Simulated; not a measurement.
All-electron atom: Pa V in [Rn] 5f1 (the NIST ground configuration).

Method: scalar-relativistic Kohn-Sham, B86b exchange with PBE correlation, spin-polarised, spherical densities, point nucleus; open shells are filled with parallel spins first (spin-orbit coupling, left out, can overturn this in heavy ions); computed with a radial shooting solver on a logarithmic mesh with Libxc functionals.

Energy parts (hartree):
total: -27205.1532
kinetic: 31893.7793
electron-nucleus: -68658.6588
Hartree: 10022.9061
exchange-correlation: -463.1799

Orbitals (lengths in bohr, moments of r in powers of bohr; <r^-3> diverges for s and p1/2; r(90%) holds 90 % of the orbital's charge):
| orbital | occ. | eigenvalue (hartree) | <r^4> | <r^2> | r(90%) | <r^-3> |
|---|---|---|---|---|---|---|
| 1s down | 1 | -4156.393 | 2.068e-07 | 0.0002694 | 0.0256 | - |
| 1s up | 1 | -4156.393 | 2.068e-07 | 0.0002694 | 0.0256 | - |
| 2s up | 1 | -775.0141 | 0.00002849 | 0.004033 | 0.0909 | - |
| 2s down | 1 | -775.0141 | 0.00002849 | 0.004033 | 0.0909 | - |
| 2p up | 3 | -646.0445 | 0.00002573 | 0.003591 | 0.0885 | 45390 |
| 2p down | 3 | -646.0445 | 0.00002573 | 0.003591 | 0.0885 | 45390 |
| 3s up | 1 | -195.9785 | 0.001006 | 0.02583 | 0.221 | - |
| 3s down | 1 | -195.9752 | 0.001006 | 0.02583 | 0.221 | - |
| 3p up | 3 | -160.0945 | 0.001194 | 0.02762 | 0.231 | 10960 |
| 3p down | 3 | -160.0911 | 0.001194 | 0.02762 | 0.231 | 10960 |
| 3d up | 5 | -128.5472 | 0.0009209 | 0.02299 | 0.217 | 1229 |
| 3d down | 5 | -128.5446 | 0.0009209 | 0.02299 | 0.217 | 1229 |
| 4s up | 1 | -50.61812 | 0.02049 | 0.1197 | 0.466 | - |
| 4s down | 1 | -50.61594 | 0.02049 | 0.1197 | 0.466 | - |
| 4p up | 3 | -38.89691 | 0.02839 | 0.1395 | 0.506 | 2864 |
| 4p down | 3 | -38.89513 | 0.02839 | 0.1395 | 0.506 | 2864 |
| 4d up | 5 | -26.95469 | 0.03590 | 0.1526 | 0.539 | 291.9 |
| 4d down | 5 | -26.95277 | 0.03589 | 0.1526 | 0.539 | 291.9 |
| 4f up | 7 | -14.23392 | 0.04249 | 0.1538 | 0.562 | 64.75 |
| 4f down | 7 | -14.23078 | 0.04246 | 0.1538 | 0.562 | 64.75 |
| 5s up | 1 | -12.23634 | 0.3774 | 0.5189 | 0.962 | - |
| 5s down | 1 | -12.22502 | 0.3766 | 0.5183 | 0.961 | - |
| 5p up | 3 | -8.64121 | 0.6221 | 0.6600 | 1.09 | 666.2 |
| 5p down | 3 | -8.62560 | 0.6203 | 0.6591 | 1.09 | 667.6 |
| 5d up | 5 | -4.81614 | 1.290 | 0.9249 | 1.31 | 55.05 |
| 5d down | 5 | -4.79568 | 1.287 | 0.9234 | 1.31 | 55.23 |
| 6s up | 1 | -3.00230 | 8.274 | 2.425 | 2.08 | - |
| 6s down | 1 | -2.97951 | 8.335 | 2.433 | 2.09 | - |
| 6p up | 3 | -2.09176 | 17.18 | 3.470 | 2.51 | 120.8 |
| 6p down | 3 | -2.07351 | 17.39 | 3.490 | 2.51 | 119.7 |
| 5f up | 1 | -1.40670 | 9.504 | 2.272 | 2.17 | 5.628 |
| 5f down | 0 | -1.38422 | 9.738 | 2.293 | 2.18 | 5.609 |
| 6d up | 0 | -1.18697 | 59.26 | 6.352 | 3.43 | 7.361 |
| 6d down | 0 | -1.17598 | 60.37 | 6.411 | 3.45 | 7.237 |
| 7s up | 0 | -1.09884 | 152.0 | 10.56 | 4.31 | - |
| 7s down | 0 | -1.09169 | 153.8 | 10.62 | 4.32 | - |

The highest occupied level is 5f up at -38.278 eV. For comparison, the ionisation energy in NIST's Atomic Spectra Database is 44.3 eV (theoretical). In exact Kohn-Sham theory the highest level is minus the ionisation energy, but local and semilocal functionals leave it too shallow, through self-interaction and a potential that decays too fast; potentials with the right tail come closer. Summed over all electrons, <r^2> = 47.48 bohr^2, which gives a Langevin (diamagnetic) susceptibility term of -37.6 x 10^-6 cm^3/mol. Spin moment in Bohr magnetons: 1. The density falls to 0.001 e/bohr^3 at r = 3.46 bohr.

The calculation behind this took 0.5 s of wall time on one thread (processor not recorded).
